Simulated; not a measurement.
Two structures, one formula

Two relaxed structures of CH3BOS, singlet (PBE0-D4/def2-TZVP; forces vanish, vibrations not checked).

A:

B1  (0.078, 0.852, 1.117)
S2  (-0.262, -0.842, 0.707)
C3  (-0.088, -0.886, -1.094)
O4  (0.190, 0.028, -1.798)
H5  (0.021, 1.122, 2.275)
H6  (0.341, 1.634, 0.263)
H7  (-0.280, -1.907, -1.469)
(Å)

B:

```xyz
7
angstrom
B -0.9051 0.9973 0.5479
S -1.6994 -0.2825 1.0833
C 0.4299 -1.4969 -2.3992
O 0.6235 -0.4102 -2.1882
H 0.9709 0.7732 3.1541
H -0.3219 1.9381 0.1549
H 1.5475 1.2072 3.3460
```

Basis: def2-TZVPP; cores frozen in the correlated methods. B3LYP uses VWN-RPA correlation.

Problem. Which structure is lower at CCSD(T), and by how much? (Judge from chemistry; the value comes from the calculation.)

Solution. The calculation gives: A, by 0.541 eV (electronic energy, against the other). By their contacts, A is CH₃BOS ([BH2][S][CH][O]) and B is a complex of BHS ([BH][S]) + CO + H₂.

All methods give the same order:

```
   method  E(B) − E(A) (eV)
   PBE-D4             1.225
r2SCAN-D4             1.122
  PBE0-D4             1.226
 B3LYP-D4             0.874
  wB97M-V             0.736
       HF             0.259
      MP2             0.601
     CCSD             0.544
  CCSD(T)             0.541
```

The T1 diagnostic stays at or below 0.019.

Labels in which every atom is bracketed show which atoms are joined, not bond orders.

For scale, one of the runs: CCSD(T)/def2-TZVPP, 177 basis functions, launched by `dft run in.yaml --threads 2 --pin off --events-out ev --progress --plain --max-ram 4352MiB`. Hardware: 2 CPU threads of an Arm Neoverse V1, shared host. Wall time 35 s; peak host memory 1.6 GiB.
